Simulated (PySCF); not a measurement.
Structure with atom numbers: `[SiH3:1][Si@H:2]1[CH2:3][NH:4][SiH2:5]1`. Each H is labelled by its parent atom. Ha(C3), Ha(Si5) are cis to Si1 on the ring; Hb(C3), Hb(Si5) are trans to Si1 on the ring.

Geometry: PBE0-D3(BJ)/def2-SVP; GIAO shifts from PySCF 2.14.0 with density-fitted response routines, gas phase, non-relativistic, averaged over equivalent atoms.

At B97-D/pcSseg-1 (151 basis functions, 20 s wall time on 1 thread of an Arm Neoverse V1, shared host):
| atoms | δ (ppm) |
| --- | --- |
| Si5 | -23.0 |
| Si2 | -45.2 |
| Si1 | -99.7 |
| C3 | 42.5 |
| N4 | 29.9 |
| Hb(Si5) | 5.76 |
| Ha(Si5) | 5.58 |
| H(Si2) | 4.48 |
| Hb(C3) | 3.75 |
| H(Si1) | 3.67 |
| Ha(C3) | 3.46 |
| H(N4) | -0.13 |

References, each an isolated molecule treated in the same way: $^{29}$Si (σ = 347.23 ppm) and $^{13}$C (σ = 179.17 ppm) and $^{1}$H (σ = 31.41 ppm) against TMS; $^{15}$N (σ = 260.85 ppm) vs NH3.

Question: What do these become at wB97X-D/pcSseg-1?

Answer: 
| atoms | δ at wB97X-D/pcSseg-1 | change |
| --- | --- | --- |
| Si5 | -21.7 | +1.3 |
| Si2 | -49.8 | -4.6 |
| Si1 | -102.2 | -2.5 |
| C3 | 37.2 | -5.3 |
| N4 | 20.2 | -9.7 |
| Hb(Si5) | 5.50 | -0.26 |
| Ha(Si5) | 5.36 | -0.22 |
| H(Si2) | 4.48 | +0.00 |
| Hb(C3) | 3.37 | -0.38 |
| H(Si1) | 3.71 | +0.04 |
| Ha(C3) | 3.11 | -0.35 |
| H(N4) | -0.24 | -0.11 |

Scale: $^{29}$Si (352.93 ppm), $^{13}$C (184.54 ppm), $^{1}$H (31.38 ppm) against TMS; $^{15}$N (263.98 ppm) against NH3 (reference shieldings calculated alike).

The largest change is at N4 (nitrogen bonded to C, Si, H, in a 4-membered ring). Cost: 151 basis functions, 18 s wall time on 1 thread of an Arm Neoverse V1, shared host.

Experimental scales use liquid or dissolved standards, which lie at an offset from isolated NH3 (liquid NH3: subtract about 20 ppm).
